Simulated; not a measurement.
Abridged output of a molecular run:

```
Functional definition: HF
2039 factors; integrals over basis functions are off by at most 1.5e-3 eV
mean field evaluation 1: about -66016.3549 eV, gradient 4.9e1 eV
mean field evaluation 2: about -66016.5161 eV, gradient 4.9e1 eV
mean field evaluation 4: about -66022.4914 eV, gradient 5.4e0 eV
mean field evaluation 8: about -66022.5759 eV, gradient 2.0e-4 eV
mean field -66022.57589453 eV, -2426.2849124146 hartree, gradient 7.7e-7 eV, S^2 0.000000; 0 other end points of the search recorded, 0 dependent functions left out
16 core orbitals not correlated: weight in the atoms' cores, before any rotation towards them, 1.000 or more for the frozen orbitals, at most 0.000 for the correlated occupied ones
reference -66022.57589453 eV, -2426.2849124146 hartree; 30, 30 occupied and 154, 154 virtual orbitals, 2039 factors
second order -35.80684939 eV of doubles, -0.00000000 eV of singles
cycle   1  -36.76650457 eV  change   -9.6e-1 eV  update   1.3e-1
cycle   2  -37.69128565 eV  change   -9.2e-1 eV  update   3.7e-2
cycle   3  -37.88621112 eV  change   -1.9e-1 eV  update   1.8e-2
cycle   4  -37.88295020 eV  change    3.3e-3 eV  update   4.0e-3
cycle   5  -37.88338435 eV  change   -4.3e-4 eV  update   1.7e-3
cycle   6  -37.88375935 eV  change   -3.8e-4 eV  update   5.7e-4
cycle   7  -37.88339209 eV  change    3.7e-4 eV  update   2.1e-4
cycle   8  -37.88335602 eV  change    3.6e-5 eV  update   8.0e-5
cycle   9  -37.88335385 eV  change    2.2e-6 eV  update   2.7e-5
perturbative correction -1.07281134 eV, -0.0394250895 hartree
Total energy: -66061.53205971 eV, -2427.7165250797 hartree
```

Its atoms:

```xyz
22

C     2.5906    2.1134    0.7393
Ge    1.1838    0.8644    1.1879
F     1.9836   -0.6057    1.7393
N     0.2019    0.5287   -0.2992
C    -0.8074   -0.5235   -0.4430
C    -0.1508   -1.8677   -0.7592
C    -1.6030   -0.6369    0.8496
C    -1.7396   -0.1233   -1.5824
H     3.1960    1.7145   -0.0759
H     2.1678    3.0715    0.4342
H     3.2345    2.2700    1.6050
H     0.2951    1.2504    2.3765
H     0.7340    0.6410   -1.1521
H     0.5338   -2.1550    0.0416
H     0.4218   -1.8044   -1.6892
H    -0.8995   -2.6556   -0.8800
H    -2.4059   -1.3669    0.7318
H    -2.0480    0.3236    1.1196
H    -0.9733   -0.9748    1.6777
H    -2.5077   -0.8832   -1.7458
H    -2.2275    0.8279   -1.3602
H    -1.1801   -0.0086   -2.5157
```

(1) Which basis set was used?
A. def2-SVPD
B. def2-TZVPPD
C. def2-SVP
D. def2-QZVPP

(2) Write the keys of the input that set method, charge and spin (a neutral closed shell needs none for the last two).

Results:

(1) C. It gives 200 functions.

(2) 
```yaml
correlation: {method: ccsd_t}
```

Wall-clock times of runs on this molecule (22 atoms): CCSD(T)/def2-SVP single point, 5.5 s; CCSD(T)/def2-TZVPP single point, 45 s. They ran on one NVIDIA H100 GPU, with 6 threads (processor not recorded). Some GPUs were shared with other jobs. The program was a development build.
